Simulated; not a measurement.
Results of a calculation; reference values are marked as such.
Neutral palladium, configuration [Kr] 4d7.5 5p2.5 (fractional occupations, a model configuration). Code: a radial shooting solver on a logarithmic mesh with Libxc functionals. Model: scalar-relativistic Kohn-Sham, r2SCAN, spin-unpolarised, spherical densities, finite nucleus; meta-GGA in the generalised Kohn-Sham scheme; Fermi nuclear charge, rms radius 4.5318 fm.

Normalised radial functions P(r) = r R(r), r in bohr:

r	4d	5p
0.003088	0.0000	0.0012
0.003594	0.0000	0.0016
0.004184	0.0001	0.0021
0.004833	0.0001	0.0027
0.005626	0.0002	0.0035
0.006497	0.0002	0.0045
0.007564	0.0004	0.0058
0.008805	0.0006	0.0076
0.01017	0.0009	0.0097
0.01184	0.0013	0.0124
0.01378	0.0020	0.0159
0.01592	0.0029	0.0200
0.01853	0.0044	0.0252
0.0214	0.0065	0.0311
0.02491	0.0096	0.0384
0.029	0.0142	0.0467
0.03349	0.0204	0.0555
0.03899	0.0296	0.0651
0.04503	0.0417	0.0742
0.05242	0.0590	0.0826
0.06103	0.0822	0.0886
0.07048	0.1107	0.0904
0.08205	0.1485	0.0865
0.09552	0.1946	0.0746
0.1103	0.2452	0.0550
0.1284	0.3037	0.0250
0.1483	0.3596	-0.0108
0.1727	0.4125	-0.0530
0.201	0.4496	-0.0935
0.2321	0.4601	-0.1233
0.2703	0.4341	-0.1371
0.3146	0.3605	-0.1259
0.3634	0.2430	-0.0891
0.423	0.0716	-0.0255
0.4885	-0.1249	0.0498
0.5687	-0.3505	0.1309
0.6621	-0.5686	0.1951
0.7646	-0.7425	0.2241
0.8901	-0.8678	0.2097
1.028	-0.9184	0.1507
1.197	-0.9006	0.0481
1.393	-0.8215	-0.0803
1.609	-0.7081	-0.2090
1.873	-0.5691	-0.3367
2.181	-0.4293	-0.4426
2.518	-0.3095	-0.5134
2.932	-0.2048	-0.5503
3.386	-0.1300	-0.5470
3.942	-0.0750	-0.5065
4.589	-0.0397	-0.4356
5.3	-0.0198	-0.3506
6.169	-0.0084	-0.2555
7.182	-0.0030	-0.1686
8.295	-0.0009	-0.1030
9.656	-0.0002	-0.0546
11.15	0.0000	-0.0266
12.98	0.0000	-0.0109

4d: eigenvalue -15.459 eV, 1 radial node at r = 0.447 bohr, <r> = 1.36 bohr, 90 % of the charge inside 2.15 bohr. 5p: eigenvalue -3.237 eV, 3 radial nodes at r = 0.142, 0.445, 1.27 bohr, <r> = 3.84 bohr, 90 % of the charge inside 5.85 bohr.

Run time: the calculation behind this needed 0.15 s (wall time) on one thread (processor not recorded).
